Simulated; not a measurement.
Reaction (formal exchange of groups at a B–Si bond): `C#C[SiH2]B(C)F` + `CCOCN` → `CCOB(C)F` + `C#C[SiH2]CN`

Program: an electronic-structure code. Geometries: PBE0-D4/def2-TZVP. ΔE: electronic, gas phase. CCSD(T)/CBS adds triple-zeta CCSD(T) − MP2 to the extrapolated MP2 energy (def2 sets, frozen cores). Functionals use def2-TZVPP. One conformer a species, not always the lowest.

```csv
level,ΔE (eV),difference from CCSD(T)/CBS
r2SCAN-D4,-2.10,0.06
PBE0-D4,-2.05,0.11
ωB97X-V,-2.07,0.09
ωB97M-V,-2.17,-0.01
B2PLYP,-2.14,0.02
PBE,-1.95,0.21
r2SCAN,-2.10,0.06
SCS-MP2/def2-TZVPP,-2.19,-0.03
HF/def2-QZVPP,-2.19,-0.03
MP2/CBS(def2),-2.26,-0.10
CCSD(T)/CBS,-2.16,0
```

Largest T1 diagnostic among the species: 0.013.

From PBE to PBE0 (25 % exact exchange), in def2-TZVPP and without D4, ΔE moves by −0.08 eV.

CCSD(T)/CBS has its own doubt, a few kJ/mol and more with outer-core shells, so smaller differences from it don't rank the levels.

Wall-clock times of runs on species here: CCSD(T)/def2-TZVPP single point (4 runs), 4.8 s to 5 min each. They ran on 2 to 4 threads of various AMD EPYC, Arm Neoverse and Intel Xeon processors, plus one NVIDIA H100 GPU for one of the runs. Shared hosts and GPUs; development build.
